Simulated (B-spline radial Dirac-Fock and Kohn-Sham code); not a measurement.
The computed values come from a radial atomic solver: multi-electron Dirac-Fock with separately optimised hole states, Breit and Lamb-shift corrections added in first order. Free neutral atoms up to Cf, the lines Kα1, Kβ1, Lα1, Lβ1, Lβ2, Lγ1, Lℓ and Mα1 where both subshells are closed (so no Lα of most 3d metals and no Mα of most lanthanides); Na, Y were not searched.

**Question.** Kr Kα1 is computed at 12646.8 eV. Which of the searched lines of other elements lie within 116 eV and could overlap it in an energy-dispersive spectrum?

**Answer.** Ac Lα1 at 12649.1 eV (+2); Cm Lℓ at 12624.3 eV (-23); Pb Lβ2 at 12618.3 eV (-28); Pb Lβ1 at 12612.4 eV (-34).
